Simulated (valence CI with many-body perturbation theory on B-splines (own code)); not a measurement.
# Mc¹⁰⁸⁺: calculated level list

Level of theory: configuration interaction combined with many-body perturbation theory (CI+MBPT): five valence electrons over a frozen Dirac-Fock core [He], a basis of 11 s, 11 p, 10 d, 8 f, 5 g, 2 h functions for each j, with the one-electron correlation potential Σ1, the two-electron term Σ2, the three-electron term Σ3, Breit, model QED; selected CI, second order for the rest, scaled by the run's own slope (own B-spline code, finite nucleus).

No measured spectrum was set against this ion. As an estimate, large intervals hold to a few tenths of a per cent, small ones and those within an open d or f shell to about a per cent. Among the levels kept, up to 5200 cm⁻¹ of a level comes from second order outside the variational space, and about a tenth of that is noise between levels of different J, which matters for small intervals. The start configuration was taken from a lighter ion of the sequence.

Levels 1 to 45 of 107, with energies above the lowest level, (2s^2 2p1/2^2 2p3/2) J=3/2. "Leading %" is the weight of the configuration and term that name the level; weights of strongly mixed levels are sums over their largest components and can fall short. In the jj column 3d3/2^4 stands for four electrons in 3d with j = 3/2.

| No. | Configuration | Term | J | E (Ry) | Leading % | Leading jj | g | Second component |
| --- | --- | --- | --- | --- | --- | --- | --- | --- |
| 1 | 2s²2p³ | ²P° | 3/2 | 0.0 | 50 | 2s^2 2p1/2^2 2p3/2 (100 %) | 1.245 | 28 % 2s²2p³ ²D° |
| 2 | 2s²2p³ | ⁴S° | 3/2 | 953.8 | 56 | 2s^2 2p1/2 2p3/2^2 (100 %) | 1.389 | 44 % 2s²2p³ ²D° |
| 3 | 2s²2p³ | ²D° | 5/2 | 954.5 | 100 | 2s^2 2p1/2 2p3/2^2 (100 %) | 1.097 |  |
| 4 | 2s²2p³ | ²P° | 1/2 | 963.4 | 100 | 2s^2 2p1/2 2p3/2^2 (100 %) | 0.512 |  |
| 5 | 2s2p⁴ | ⁴P | 5/2 | 996.9 | 67 | 2s 2p1/2^2 2p3/2^2 (100 %) | 1.368 | 33 % 2s2p⁴ ²D |
| 6 | 2s2p⁴ | ²S | 1/2 | 1012.5 | 66 | 2s 2p1/2^2 2p3/2^2 (100 %) | 1.864 | 23 % 2s2p⁴ ⁴P |
| 7 | 2s2p⁴ | ²P | 3/2 | 1012.9 | 55 | 2s 2p1/2^2 2p3/2^2 (100 %) | 1.120 | 34 % 2s2p⁴ ²D |
| 8 | 2s²2p²3s | ⁴P | 1/2 | 1452.4 | 45 | 2s^2 2p1/2^2 3s (100 %) | 1.944 | 33 % 2s²2p²3s ²S |
| 9 | 2s²2p²3p | ²P° | 1/2 | 1465.7 | 48 | 2s^2 2p1/2^2 3p1/2 (100 %) | 0.603 | 37 % 2s²2p²3p ⁴D° |
| 10 | 2s²2p²3p | ²P° | 3/2 | 1747.3 | 37 | 2s^2 2p1/2^2 3p3/2 (100 %) | 1.294 | 19 % 2s²2p²3p ⁴D° |
| 11 | 2s²2p²3d | ²D | 3/2 | 1758.2 | 44 | 2s^2 2p1/2^2 3d3/2 (100 %) | 0.759 | 31 % 2s²2p²3d ⁴F |
| 12 | 2s²2p²3d | ²D | 5/2 | 1812.4 | 38 | 2s^2 2p1/2^2 3d5/2 (100 %) | 1.164 | 17 % 2s²2p²3d ⁴D |
| 13 | 2s²2p³ | ²P° | 3/2 | 1924.6 | 50 | 2s^2 2p3/2^3 (99 %) | 1.240 | 28 % 2s²2p³ ²D° |
| 14 | 2s2p⁴ | ⁴P | 3/2 | 1958.2 | 88 | 2s 2p1/2 2p3/2^3 (100 %) | 1.551 | 8 % 2s2p⁴ ²D |
| 15 | 2s2p⁴ | ²D | 5/2 | 1960.5 | 67 | 2s 2p1/2 2p3/2^3 (100 %) | 1.217 | 33 % 2s2p⁴ ⁴P |
| 16 | 2s2p⁴ | ²D | 3/2 | 1972.4 | 59 | 2s 2p1/2 2p3/2^3 (100 %) | 0.918 | 41 % 2s2p⁴ ²P |
| 17 | 2s2p⁴ | ²P | 1/2 | 1972.8 | 66 | 2s 2p1/2 2p3/2^3 (100 %) | 1.288 | 34 % 2s2p⁴ ⁴P |
| 18 | 2p⁵ | ²P° | 3/2 | 2021.1 | 99 | 2p1/2^2 2p3/2^3 (99 %) | 1.243 |  |
| 19 | 2s²2p²4s | ⁴P | 1/2 | 2249.9 | 45 | 2s^2 2p1/2^2 4s (100 %) | 1.971 | 33 % 2s²2p²4s ²S |
| 20 | 2s²2p²4p | ²P° | 1/2 | 2254.8 | 48 | 2s^2 2p1/2^2 4p1/2 (100 %) | 0.632 | 37 % 2s²2p²4p ⁴D° |
| 21 | 2s²2p²4p | ²P° | 3/2 | 2370.4 | 37 | 2s^2 2p1/2^2 4p3/2 (100 %) | 1.312 | 19 % 2s²2p²4p ⁴D° |
| 22 | 2s²2p²4d | ²D | 3/2 | 2374.7 | 44 | 2s^2 2p1/2^2 4d3/2 (100 %) | 0.777 | 31 % 2s²2p²4d ⁴F |
| 23 | 2s²2p²4d | ²D | 5/2 | 2397.9 | 38 | 2s^2 2p1/2^2 4d5/2 (100 %) | 1.180 | 17 % 2s²2p²4d ⁴D |
| 24 | 2s²2p²4f | ²F° | 5/2 | 2399.4 | 43 | 2s^2 2p1/2^2 4f5/2 (100 %) | 0.836 | 29 % 2s²2p²4f ⁴G° |
| 25 | 2s²2p²4f | ²F° | 7/2 | 2409.8 | 39 | 2s^2 2p1/2^2 4f7/2 (100 %) | 1.123 | 17 % 2s²2p²4f ²G° |
| 26 | 2s²2p²3s | ⁴P | 3/2 | 2410.8 | 88 | 2s^2 2p1/2 2p3/2 3s (100 %) | 1.607 | 9 % 2s²2p²3s ²P |
| 27 | 2s²2p²3s | ²D | 5/2 | 2411.3 | 66 | 2s^2 2p1/2 2p3/2 3s (100 %) | 1.237 | 34 % 2s²2p²3s ⁴P |
| 28 | 2s²2p²3s | ²P | 1/2 | 2412.2 | 67 | 2s^2 2p1/2 2p3/2 3s (100 %) | 1.251 | 33 % 2s²2p²3s ⁴P |
| 29 | 2s²2p²3s | ²D | 3/2 | 2412.6 | 64 | 2s^2 2p1/2 2p3/2 3s (100 %) | 0.875 | 36 % 2s²2p²3s ²P |
| 30 | 2s²2p²3p | ⁴P° | 1/2 | 2423.0 | 50 | 2s^2 2p1/2 2p3/2 3p1/2 (100 %) | 1.696 | 28 % 2s²2p²3p ⁴D° |
| 31 | 2s²2p²3p | ⁴D° | 3/2 | 2423.1 | 51 | 2s^2 2p1/2 2p3/2 3p1/2 (100 %) | 1.061 | 24 % 2s²2p²3p ²D° |
| 32 | 2s²2p²3p | ²F° | 5/2 | 2423.2 | 51 | 2s^2 2p1/2 2p3/2 3p1/2 (100 %) | 0.970 | 30 % 2s²2p²3p ²D° |
| 33 | 2s²2p²3p | ²P° | 3/2 | 2433.1 | 43 | 2s^2 2p1/2 2p3/2 3p1/2 (98 %) | 1.242 | 21 % 2s²2p²3p ²D° |
| 34 | 2s2p³3s | ⁴P° | 5/2 | 2448.9 | 50 | 2s 2p1/2^2 2p3/2 3s (100 %) | 1.509 | 23 % 2s2p³3s ⁶S° |
| 35 | 2s2p³3s | ²P° | 3/2 | 2453.9 | 35 | 2s 2p1/2^2 2p3/2 3s (99 %) | 1.341 | 21 % 2s2p³3s ⁴S° |
| 36 | 2s2p³3p | ²D | 5/2 | 2462.7 | 28 | 2s 2p1/2^2 2p3/2 3p1/2 (100 %) | 1.242 | 19 % 2s2p³3p ⁴D |
| 37 | 2s2p³3s | ²P° | 1/2 | 2463.1 | 44 | 2s 2p1/2^2 2p3/2 3s (100 %) | 0.799 | 28 % 2s2p³3s ⁴D° |
| 38 | 2s2p³3p | ⁴P | 3/2 | 2463.5 | 30 | 2s 2p1/2^2 2p3/2 3p1/2 (100 %) | 1.563 | 18 % 2s2p³3p ⁶P |
| 39 | 2s2p³3s | ²P° | 3/2 | 2465.4 | 42 | 2s 2p1/2^2 2p3/2 3s (99 %) | 1.322 | 20 % 2s2p³3s ⁴S° |
| 40 | 2s2p³3p | ²P | 1/2 | 2475.9 | 37 | 2s 2p1/2^2 2p3/2 3p1/2 (100 %) | 1.244 | 19 % 2s2p³3p ⁴P |
| 41 | 2s2p³3p | ²D | 3/2 | 2475.9 | 37 | 2s 2p1/2^2 2p3/2 3p1/2 (100 %) | 0.922 | 20 % 2s2p³3p ⁴F |
| 42 | 2s²2p²5s | ⁴P | 1/2 | 2598.3 | 45 | 2s^2 2p1/2^2 5s (100 %) | 1.983 | 33 % 2s²2p²5s ²S |
| 43 | 2s²2p²5p | ²P° | 1/2 | 2600.7 | 48 | 2s^2 2p1/2^2 5p1/2 (100 %) | 0.645 | 37 % 2s²2p²5p ⁴D° |
| 44 | 2s²2p²5p | ²P° | 3/2 | 2658.3 | 37 | 2s^2 2p1/2^2 5p3/2 (100 %) | 1.320 | 19 % 2s²2p²5p ⁴D° |
| 45 | 2s²2p²5d | ²D | 3/2 | 2660.2 | 44 | 2s^2 2p1/2^2 5d3/2 (100 %) | 0.785 | 31 % 2s²2p²5d ⁴F |

The ionisation energy to 2s²2p² ³P0 of the next ion comes out as 42993 eV. All 107 levels together are meant to be complete up to 2906.6 Ry.

The calculation behind this took 1.7 min on one thread of Intel Xeon Platinum 8488C (Sapphire Rapids). The host was shared, so the time is rough.
